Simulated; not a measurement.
A set of 12 reactions (ligand exchange), with CCSD(T)/CBS values in kJ/mol:

| reaction | ΔE |
| --- | --- |
| `O[CH2][Al]1[BH][CH2]1` + H–F → `[F][Al]1[BH][CH2]1` + CH₃OH | -201.3 |
| `C[Si]1(F)CS1` + HCl → `C[Si]1(Cl)CS1` + H–F | 34.0 |
| `[SiH3][CH2][AlH][CH2]Cl` + HCl → `Cl[CH2][AlH][Cl]` + `C[SiH3]` | -153.9 |
| `[SiH3]S[SiH2]S[SiH3]` + `N=C=O` → `O=C=N[SiH3]` + `[SiH3]S[SiH2]S` | -15.5 |
| `C=C([SiH3])[SiH2][SiH3]` + `O[CH2][ZnH]` → `[SiH3]O[CH2][ZnH]` + `C=C([SiH3])[SiH3]` | -93.3 |
| `BSC(=N)[SiH3]` + `O[SiH](O)F` → `BO[SiH](O)F` + `N=C([SiH3])S` | -31.2 |
| `BN(C)[SiH2][SiH3]` + H₂S → `BN(C)[SiH2]S` + SiH₄ | -58.4 |
| `F[SiH2][SiH2]F` + H₂S → `F[SiH2][SiH2]S` + H–F | 58.7 |
| `NB(F)[TeH]` + H₂Se → `NB(F)[SeH]` + H₂Te | -10.9 |
| `BB(F)OC` + H₂S → `BS` + `COBF` | -129.7 |
| `[SiH3][CH](S)[SbH2]` + `C[SiH](N)S` → `C[SiH](S)N[SiH3]` + `S[CH2][SbH2]` | -52.2 |
| `CS[SiH](Cl)Cl` + `O[SiH2]O` → `O[SiH2]O[SiH](Cl)Cl` + CH₃SH | -61.4 |

Computed with an electronic-structure code on PBE0-D4/def2-TZVP structures; ΔE is electronic, products minus reactants. CBS: MP2 limit from def2 TZ/QZ plus the TZ coupled-cluster correction, frozen cores. This one scheme is used for every species. Functionals use def2-TZVPP. B3LYP here is the variant with VWN-RPA as its local correlation; programs differ in this. def2 core potentials past Kr. For Sb, Se, Te outer-core shells are correlated without core-valence functions, which leaves a few kJ/mol of doubt a bond. Scalar relativity is left out up to krypton. One conformer a species, not always the lowest. Close contacts that the SMILES don't draw, and that count in the energies: H···Al 1.99 Å in `O[CH2][Al]1[BH][CH2]1`; Cl···Al 2.48 Å in `[SiH3][CH2][AlH][CH2]Cl`; Al···Cl 2.46 Å in `Cl[CH2][AlH][Cl]`.

**Question.** Give the mean, mean absolute and largest difference (level minus CCSD(T)/CBS, kJ/mol) for: r2SCAN-D4, B3LYP-D4, ωB97X-V, B2PLYP, PBE, r2SCAN, PBE0, B3LYP, CCSD/def2-TZVPP, CCSD(T)/def2-TZVPP, HF/def2-QZVPP, HF/CBS(def2), MP2/CBS(def2), CCSD/CBS(def2). (Best estimate.)

**Answer.** The calculation gave: 
| level | mean | mean absolute | largest |
| --- | --- | --- | --- |
| r2SCAN-D4 | 0.8 | 2.8 | 8.4 |
| B3LYP-D4 | -0.6 | 3.1 | 5.8 |
| ωB97X-V | 0.1 | 3.0 | 6.4 |
| B2PLYP | -3.2 | 6.4 | -10.8 |
| PBE | 5.3 | 7.2 | 25.4 |
| r2SCAN | 0.3 | 3.0 | 7.4 |
| PBE0 | 2.3 | 4.5 | 16.9 |
| B3LYP | -2.9 | 7.7 | -16.5 |
| CCSD/def2-TZVPP | -2.1 | 5.3 | -8.9 |
| CCSD(T)/def2-TZVPP | -0.5 | 2.3 | 4.3 |
| HF/def2-QZVPP | -12.3 | 21.6 | -32.5 |
| HF/CBS(def2) | -12.4 | 21.8 | -32.7 |
| MP2/CBS(def2) | -2.1 | 4.7 | -9.5 |
| CCSD/CBS(def2) | -1.6 | 3.4 | -5.6 |

The largest T1 diagnostic in the set is 0.018, for `N=C=O` (customary mark 0.02).

CCSD(T)/CBS is a level of theory with its own doubt, and the functionals carry their triple-zeta basis error, so these figures describe this set and don't rank the functionals.

Wall-clock times of runs on species here (2 to 15 atoms): PBE0-D4/def2-TZVPP single point (43 runs), 0.15 to 9.5 s each on 2 to 4 threads, plus one NVIDIA H100 GPU for 4 of the runs; r2SCAN-D4/def2-TZVPP single point (43 runs), 0.45 to 13 s each on 2 to 4 threads, plus one NVIDIA H100 GPU for 4 of the runs; wB97X-V/def2-TZVPP single point (43 runs), 0.4 to 22 s each on 2 to 4 threads, plus one NVIDIA H100 GPU for 4 of the runs; MP2/def2-QZVPP single point (28 runs), 3.7 to 45 s each on 2 to 4 threads, plus one NVIDIA H100 GPU for 5 of the runs; PBE0-D4/def2-TZVP relaxation (43 runs), 0.6 s to 1.7 min each on 2 to 4 threads, plus one NVIDIA H100 GPU for 4 of the runs; PBE0-D4/def2-TZVP vibrational analysis (29 runs), 1.2 s to 8.4 min each on 2 to 4 threads. They ran on various AMD EPYC, Arm Neoverse and Intel Xeon processors (where recorded). Some hosts and some GPUs were shared with other jobs. The program was a development build.
